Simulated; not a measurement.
All-electron atom: the astatine ion At3+ in [Hg] 6p2.

All-electron calculation, scalar-relativistic Kohn-Sham, r2SCAN, spin-polarised, spherical densities, finite nucleus; open shells are filled with parallel spins first (spin-orbit coupling, left out, can overturn this in heavy ions); meta-GGA in the generalised Kohn-Sham scheme; Fermi nuclear charge, rms radius 5.5391 fm. Program: a radial shooting solver on a logarithmic mesh with Libxc functionals.

Energy parts (eV):
total: -622068.69
kinetic: 710236.87
electron-nucleus: -1555849.34
Hartree: 234721.48
exchange-correlation: -11177.70

Orbitals (lengths in bohr, moments of r in powers of bohr; r(90%) holds 90 % of the orbital's charge):
orbital  occ.  eigenvalue (eV)  r(90%)       <r^4>
1s up       1        -96002.71  0.0281   2.957e-07
1s down     1        -96002.62  0.0281   2.957e-07
2s up       1        -17462.02   0.100  0.00004199
2s down     1        -17462.01   0.100  0.00004199
2p up       3        -14857.81  0.0961  0.00003574
2p down     3        -14857.77  0.0961  0.00003574
3s up       1        -4296.418   0.243    0.001493
3s down     1        -4296.393   0.243    0.001493
3p up       3        -3554.560   0.252    0.001697
3p down     3        -3554.526   0.252    0.001697
3d up       5        -2829.814   0.237    0.001307
3d down     5        -2829.779   0.237    0.001307
4s up       1        -1042.828   0.520     0.03176
4s down     1        -1042.759   0.520     0.03176
4p up       3        -798.8789   0.561     0.04291
4p down     3        -798.8098   0.561     0.04290
4d up       5        -525.5245   0.603     0.05648
4d down     5        -525.4449   0.603     0.05645
4f up       7        -227.0323   0.657     0.08105
4f down     7        -226.9410   0.657     0.08099
5s up       1        -220.1316    1.12      0.6968
5s down     1        -219.9193    1.12      0.6981
5p up       3        -149.8312    1.28       1.191
5p down     3        -149.6925    1.28       1.186
5d up       5         -70.7263    1.66       3.285
5d down     5         -70.4217    1.64       3.120
5f up       0         -12.5933    4.34       148.9
6s up       1         -48.7369    2.66       21.73
6s down     1         -46.3877    2.61       20.22
6p up       2         -33.4666    3.20       45.34
6p down     0         -30.5203    3.18       43.97
7s up       0         -16.3074    5.64       436.9

The highest occupied level is 6p up at -33.467 eV. Summed over all electrons, <r^2> = 46.55 bohr^2, which gives a Langevin (diamagnetic) susceptibility term of -36.9 x 10^-6 cm^3/mol. The density falls to 0.001 e/bohr^3 at r = 3.74 bohr. The electron density at the nucleus is 3.806e+06 e/bohr^3 (large components only). The spin density at the nucleus is -34.79 e/bohr^3 (1s -1.92, 2s 0.86, 3s 1.20, 4s 1.09, 5s 4.93, 6s -40.95). Spin moment in Bohr magnetons: 2.

The calculation behind this took 0.26 s on one thread (processor not recorded).
